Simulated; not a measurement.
Reaction (cleavage of the Si–Si bond): `CO[Si](N)(F)[SiH3]` + `[OH][Al]([Cl])[Cl]` → `[SiH3][O][Al]([Cl])[Cl]` + `CO[SiH](N)F`

Calculated with an electronic-structure code (gas phase, PBE0-D4/def2-TZVP geometries, no zero-point term in ΔE). CBS: MP2 limit from def2 TZ/QZ plus the TZ coupled-cluster correction, frozen cores. DFT in def2-TZVPP. B3LYP here is the variant with VWN-RPA as its local correlation; programs differ in this. One conformer a species, not always the lowest.

`CO[Si](N)(F)[SiH3]`:

```xyz
14

C     0.890   -0.722   -2.065
O     0.845    0.026   -0.866
Si   -0.089   -0.293    0.427
N    -1.705   -0.559   -0.049
F     0.321   -1.678    1.122
Si    0.330    1.458    1.914
H     1.601   -1.547   -1.971
H    -0.093   -1.129   -2.321
H     1.222   -0.062   -2.868
H    -2.247    0.153   -0.509
H    -2.286   -1.207    0.458
H     1.780    1.611    2.201
H    -0.390    1.218    3.195
H    -0.179    2.731    1.332
```

`[OH][Al]([Cl])[Cl]`:

```xyz
5

O    -0.846   -0.902   -0.477
Al    0.364    0.121    0.071
Cl    2.336   -0.461   -0.170
Cl   -0.077    1.942    0.974
H    -1.777   -0.700   -0.399
```

`[SiH3][O][Al]([Cl])[Cl]`:

Cartesian coordinates in Å:
```
Si 0.356 0.591 1.345
O -0.033 -0.045 -0.105
Al -0.419 -0.695 -1.581
Cl -0.581 0.524 -3.250
Cl -0.745 -2.732 -1.775
H 1.093 -0.414 2.153
H -0.885 0.983 2.060
H 1.213 1.789 1.153
```

`CO[SiH](N)F`:

Cartesian coordinates in Å:
```
C -0.082 0.412 1.863
O -0.040 -0.406 0.714
Si 0.284 0.116 -0.791
N -0.194 -1.114 -1.840
F -0.503 1.501 -0.979
H -0.715 1.291 1.707
H 0.922 0.747 2.145
H -0.493 -0.177 2.684
H 1.701 0.459 -1.032
H 0.146 -1.173 -2.784
H -1.026 -1.657 -1.689
```

(1) Is it downhill or uphill in electronic energy at CCSD(T)/CBS, and by how much? (An estimate is asked.)

(2) What do these levels give: PBE-D4, B3LYP-D4, ωB97X-V, B2PLYP, PBE0, B3LYP, HF/def2-TZVPP, CCSD/def2-TZVPP, CCSD(T)/def2-TZVPP, HF/def2-QZVPP, SCS-MP2/def2-QZVPP, CCSD/CBS(def2)? (Best estimate.)

Largest T1 diagnostic among the species: 0.012.

Answers

(1) Computed: Downhill: ΔE = -116.7 kJ/mol.

(2) The program gave: PBE-D4 -84.6, B3LYP-D4 -113.2, ωB97X-V -112.7, B2PLYP -122.1, PBE0 -100.0, B3LYP -118.0, HF/def2-TZVPP -151.8, CCSD/def2-TZVPP -122.6, CCSD(T)/def2-TZVPP -117.3, HF/def2-QZVPP -154.7, SCS-MP2/def2-QZVPP -130.9, CCSD/CBS(def2) -122.0 kJ/mol.

The D4 term adds +4.8 kJ/mol with B3LYP and +2.7 kJ/mol with PBE0; it sums over pairs of atoms, weighted by their polarisabilities, and B3LYP, whose exchange is more repulsive, gets the larger term. From PBE to PBE0 (25 % exact exchange), in def2-TZVPP and without D4, ΔE moves by −12.4 kJ/mol.

Wall-clock times of runs on species here (5 to 14 atoms): PBE0-D4/def2-TZVPP single point (4 runs), 1.5 to 5 s each on 2 to 4 threads, plus one NVIDIA H100 GPU for one of the runs; B3LYP-D4/def2-TZVPP single point (4 runs), 2.4 to 8.5 s each on 2 to 4 threads, plus one NVIDIA H100 GPU for one of the runs; CCSD(T)/def2-TZVPP single point (4 runs), 2.5 to 45 s each on 2 to 4 threads, plus one NVIDIA H100 GPU for 2 of the runs; PBE0-D4/def2-TZVP vibrational analysis (3 runs), 37 to 87 s each on 2 to 4 threads, plus one NVIDIA H100 GPU for one of the runs. They ran on AMD EPYC 7R13 or Arm Neoverse V1 (where recorded). Some hosts and some GPUs were shared, and the program was a development build.
